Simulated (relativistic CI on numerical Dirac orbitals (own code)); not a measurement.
## Calculated levels, Ac⁴⁴⁺

Calculated at this level of theory: Dirac-Coulomb-Breit CI, orbitals from a KLI potential per configuration, model QED (radiative potential, 1s self-energy scaled to tabulated hydrogen-like ionisation energies), unscaled Slater integrals (own radial code, finite nucleus).

Configurations in the expansion (outside the closed core [Ar] 3d10): 4s²4p⁶4d⁹, 4s²4p⁶4d⁸4f, 4s²4p⁵4d¹⁰, 4s²4p⁵4d⁹4f, 4s4p⁶4d¹⁰, 4s4p⁶4d⁹4f, 4s²4p⁶4d⁸5s, 4s²4p⁶4d⁷4f5s, 4s²4p⁶4d⁸5p, 4s²4p⁶4d⁸5d, 4s²4p⁵4d⁹5s. Double excitations out of closed p, d and f shells are left out; levels of such configurations are missing from the list, as are those of other unlisted configurations, and high levels can miss mixing partners.

The lowest level is 4s²4p⁶4d⁹ ²D5/2, with 100 % of that term; Hund's rules for 4s²4p⁶4d⁹ give ²D with J = 5/2, in agreement.

| No. | Configuration | Term | J | E (cm⁻¹) | % | Next component (%) | Lifetime (s) | jj configuration (%) |
| --- | --- | --- | --- | --- | --- | --- | --- | --- |
| 1 | 4s²4p⁶4d⁹ | ²D | 5/2 | 0 | 100 |  |  | 4d5/2^5 (100) |
| 2 | 4s²4p⁶4d⁹ | ²D | 3/2 | 370770 | 100 |  | 1.22e-06 | 4d3/2^3 4d5/2^6 (100) |
| 3 | 4s²4p⁶4d⁸4f | ⁴F° | 5/2 | 2129674 | 28 | 27 ²F° | 1.28e-09 | 4d5/2^4 4f5/2 (99) |
| 4 | 4s²4p⁶4d⁸4f | ⁴P° | 3/2 | 2134514 | 31 | 17 ²P° | 4.03e-10 | 4d5/2^4 4f5/2 (86) |
| 5 | 4s²4p⁶4d⁸4f | ⁴F° | 7/2 | 2147620 | 44 | 16 ⁴D° | 9.61e-09 | 4d5/2^4 4f5/2 (91) |
| 6 | 4s²4p⁶4d⁸4f | ²I° | 13/2 | 2175025 | 43 | 34 ⁴I° |  | 4d5/2^4 4f5/2 (99) |
| 7 | 4s²4p⁶4d⁸4f | ²F° | 5/2 | 2182323 | 37 | 20 ⁴D° | 8.35e-10 | 4d5/2^4 4f5/2 (90) |
| 8 | 4s²4p⁶4d⁸4f | ⁴G° | 9/2 | 2182328 | 35 | 22 ⁴F° | 1.42e-04 | 4d5/2^4 4f5/2 (93) |
| 9 | 4s²4p⁶4d⁸4f | ⁴H° | 11/2 | 2197742 | 39 | 26 ²H° | 6.47e-03 | 4d5/2^4 4f5/2 (95) |
| 10 | 4s²4p⁵4d¹⁰ | ²P° | 3/2 | 2213330 | 52 | 20 4s²4p⁶4d⁸4f ²P° | 2.18e-11 | 4p3/2^3 (52) |
| 11 | 4s²4p⁶4d⁸4f | ²G° | 7/2 | 2217915 | 32 | 23 ⁴F° | 1.93e-09 | 4d5/2^4 4f5/2 (91) |
| 12 | 4s²4p⁶4d⁸4f | ²D° | 3/2 | 2225000 | 46 | 20 ⁴D° | 2.65e-10 | 4d5/2^4 4f5/2 (95) |
| 13 | 4s²4p⁶4d⁸4f | ²H° | 9/2 | 2246304 | 38 | 22 ²G° | 1.11e-04 | 4d5/2^4 4f5/2 (92) |
| 14 | 4s²4p⁶4d⁸4f | ²P° | 1/2 | 2254584 | 45 | 45 ⁴D° | 2.00e-07 | 4d5/2^4 4f5/2 (90) |
| 15 | 4s²4p⁶4d⁸4f | ⁴I° | 15/2 | 2255450 | 84 | 16 ²K° | 1.50e-04 | 4d5/2^4 4f7/2 (100) |
| 16 | 4s²4p⁶4d⁸4f | ²P° | 1/2 | 2257817 | 52 | 22 ²S° | 7.95e-10 | 4d5/2^4 4f7/2 (89) |
| 17 | 4s²4p⁶4d⁸4f | ²G° | 9/2 | 2264735 | 54 | 27 ⁴F° | 6.73e-06 | 4d5/2^4 4f7/2 (89) |
| 18 | 4s²4p⁶4d⁸4f | ⁴H° | 13/2 | 2278210 | 70 | 27 ²I° | 1.19e-04 | 4d5/2^4 4f7/2 (99) |
| 19 | 4s²4p⁶4d⁸4f | ²F° | 7/2 | 2298883 | 47 | 22 ²G° | 1.34e-09 | 4d5/2^4 4f7/2 (91) |
| 20 | 4s²4p⁶4d⁸4f | ²H° | 11/2 | 2304486 | 46 | 45 ⁴G° | 5.29e-05 | 4d5/2^4 4f7/2 (95) |
| 21 | 4s²4p⁶4d⁸4f | ²F° | 5/2 | 2315490 | 43 | 19 ⁴G° | 9.02e-09 | 4d5/2^4 4f5/2 (74) |
| 22 | 4s²4p⁶4d⁸4f | ²G° | 9/2 | 2343609 | 44 | 36 ⁴F° | 3.81e-05 | 4d5/2^4 4f7/2 (96) |
| 23 | 4s²4p⁶4d⁸4f | ⁴G° | 11/2 | 2367072 | 49 | 41 ²H° | 3.66e-05 | 4d5/2^4 4f7/2 (98) |
| 24 | 4s²4p⁶4d⁸4f | ²D° | 5/2 | 2371926 | 38 | 31 ²F° | 3.82e-10 | 4d5/2^4 4f7/2 (73) |
| 25 | 4s²4p⁶4d⁸4f | ²D° | 3/2 | 2380052 | 23 | 21 ⁴S° | 3.58e-12 | 4d5/2^4 4f7/2 (48) |
| 26 | 4s²4p⁶4d⁸4f | ²P° | 3/2 | 2383640 | 39 | 30 ²D° | 1.26e-09 | 4d5/2^4 4f7/2 (94) |
| 27 | 4s²4p⁶4d⁸4f | ⁴G° | 7/2 | 2401582 | 31 | 24 ²G° | 3.44e-12 | 4d5/2^4 4f7/2 (57) |
| 28 | 4s²4p⁶4d⁸4f | ⁴F° | 5/2 | 2410404 | 25 | 23 ²F° | 3.11e-12 | 4d5/2^4 4f7/2 (62) |
| 29 | 4s²4p⁶4d⁸4f | ²F° | 7/2 | 2439524 | 47 | 25 ⁴D° | 4.07e-10 | 4d5/2^4 4f7/2 (97) |
| 30 | 4s²4p⁶4d⁸4f | ⁴F° | 3/2 | 2479518 | 77 | 14 ²D° | 2.44e-09 | 4d3/2^3 4d5/2^5 4f5/2 (96) |
| 31 | 4s²4p⁶4d⁸4f | ⁴D° | 1/2 | 2508261 | 46 | 29 ⁴P° | 3.83e-09 | 4d3/2^3 4d5/2^5 4f5/2 (96) |
| 32 | 4s²4p⁶4d⁸4f | ⁴F° | 5/2 | 2513093 | 37 | 28 ⁴G° | 1.73e-10 | 4d3/2^3 4d5/2^5 4f5/2 (92) |
| 33 | 4s²4p⁶4d⁸4f | ⁴I° | 11/2 | 2532782 | 61 | 24 ²I° | 9.97e-07 | 4d3/2^3 4d5/2^5 4f5/2 (98) |
| 34 | 4s²4p⁶4d⁸4f | ⁴D° | 3/2 | 2533465 | 38 | 29 ²P° | 1.14e-10 | 4d3/2^3 4d5/2^5 4f5/2 (93) |
| 35 | 4s²4p⁶4d⁸4f | ⁴H° | 9/2 | 2538576 | 46 | 34 ²G° | 1.02e-06 | 4d3/2^3 4d5/2^5 4f5/2 (96) |
| 36 | 4s²4p⁶4d⁸4f | ⁴H° | 7/2 | 2544664 | 33 | 23 ⁴G° | 1.43e-10 | 4d3/2^3 4d5/2^5 4f5/2 (96) |
| 37 | 4s²4p⁶4d⁸4f | ²K° | 13/2 | 2557254 | 79 | 12 ²I° | 3.71e-06 | 4d3/2^3 4d5/2^5 4f5/2 (98) |
| 38 | 4s²4p⁶4d⁸4f | ²G° | 9/2 | 2574776 | 33 | 23 ⁴I° | 1.83e-06 | 4d3/2^3 4d5/2^5 4f5/2 (95) |
| 39 | 4s²4p⁶4d⁸4f | ²D° | 5/2 | 2577467 | 40 | 26 ⁴F° | 9.08e-10 | 4d3/2^3 4d5/2^5 4f5/2 (93) |
| 40 | 4s²4p⁶4d⁸4f | ⁴D° | 1/2 | 2586546 | 58 | 28 ⁴P° | 4.76e-10 | 4d3/2^3 4d5/2^5 4f5/2 (79) |
| 41 | 4s²4p⁶4d⁸4f | ²F° | 7/2 | 2597321 | 49 | 25 ²G° | 8.45e-11 | 4d3/2^3 4d5/2^5 4f5/2 (86) |
| 42 | 4s²4p⁶4d⁸4f | ⁴F° | 9/2 | 2610010 | 44 | 36 ⁴G° | 1.52e-06 | 4d3/2^3 4d5/2^5 4f7/2 (94) |
| 43 | 4s²4p⁶4d⁸4f | ²P° | 1/2 | 2623712 | 36 | 34 ²S° | 1.12e-10 | 4d3/2^3 4d5/2^5 4f7/2 (86) |
| 44 | 4s²4p⁶4d⁸4f | ⁴D° | 3/2 | 2625001 | 52 | 18 ²D° | 8.44e-11 | 4d3/2^3 4d5/2^5 4f5/2 (74) |
| 45 | 4s²4p⁶4d⁸4f | ⁴I° | 13/2 | 2628006 | 55 | 30 ²I° | 8.95e-07 | 4d3/2^3 4d5/2^5 4f7/2 (99) |

Energies count from the lowest computed level; ° marks odd parity; lifetimes are radiative, by E1, M1, E2, M2, E3 decay to levels of this space only; some are left blank where a channel outside the calculation adds to the decay or the decay crosses a small, uncertain gap. Filled j subshells are mostly left out of the jj labels.

The mean weight of the leading LS term, summed over parents, in these 45 levels is 48 %, and that of the leading jj configuration (from the same eigenvectors) 89 %, so jj coupling describes them better and the LS labels are nominal.

At this charge energies of transitions that change n are usually good to better than 1 %, and those within a shell (Δn = 0) to a few per cent.

LS names give the leading component of a level, which can be under half, so a name can repeat, a term be missing and a line seem to break the LS rules.

The run behind this needed 0.67 s (wall time) on one thread of Arm Neoverse V2. The host was shared, so the time is rough.
